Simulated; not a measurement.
All-electron atom: Rn81+ in [He] 2s2 2p1. Method: Dirac Kohn-Sham, LB94 model potential, spin-unpolarised, spherical densities, finite nucleus; open shells fill j = l - 1/2 first; Fermi nuclear charge, rms radius 5.6915 fm; computed with a radial shooting solver on a logarithmic mesh with Libxc functionals.

Radial electron density D(r) = 4 pi r^2 rho(r):

| r (bohr) | D(r) (e/bohr) |
|---|---|
| 0.001351 | 23.39 |
| 0.001487 | 26.55 |
| 0.001624 | 29.74 |
| 0.001787 | 33.59 |
| 0.001967 | 37.81 |
| 0.002148 | 42.03 |
| 0.002365 | 47.01 |
| 0.002603 | 52.38 |
| 0.002842 | 57.63 |
| 0.003129 | 63.66 |
| 0.003444 | 69.97 |
| 0.003761 | 75.93 |
| 0.00414 | 82.52 |
| 0.004557 | 89.08 |
| 0.004976 | 94.93 |
| 0.005477 | 101.0 |
| 0.006029 | 106.4 |
| 0.006584 | 110.7 |
| 0.007247 | 114.4 |
| 0.007978 | 116.9 |
| 0.008711 | 117.9 |
| 0.009589 | 117.4 |
| 0.01056 | 115.2 |
| 0.01153 | 111.6 |
| 0.01269 | 106.1 |
| 0.01397 | 99.20 |
| 0.01525 | 91.86 |
| 0.01679 | 83.21 |
| 0.01848 | 74.45 |
| 0.02018 | 66.83 |
| 0.02221 | 59.54 |
| 0.02445 | 53.79 |
| 0.0267 | 50.16 |
| 0.02939 | 48.08 |
| 0.03235 | 47.78 |
| 0.03533 | 48.66 |
| 0.03889 | 50.24 |
| 0.0428 | 51.65 |
| 0.04674 | 52.10 |
| 0.05145 | 51.05 |
| 0.05664 | 48.04 |
| 0.06185 | 43.58 |
| 0.06808 | 37.22 |
| 0.07494 | 29.96 |
| 0.08183 | 23.19 |
| 0.09007 | 16.38 |
| 0.09915 | 10.72 |
| 0.1083 | 6.745 |
| 0.1192 | 3.729 |
| 0.1312 | 1.866 |
| 0.1433 | 0.8989 |
| 0.1577 | 0.3615 |
| 0.1736 | 0.1276 |
| 0.1895 | 0.04335 |
| 0.2086 | 0.01150 |

D(r) has 2 maxima, at r = 0.00892, 0.0464 bohr, and minima at 0.0313 bohr, inside which lie 2.34 electrons.

The run behind this took 0.04 s of wall time on one thread (processor not recorded).
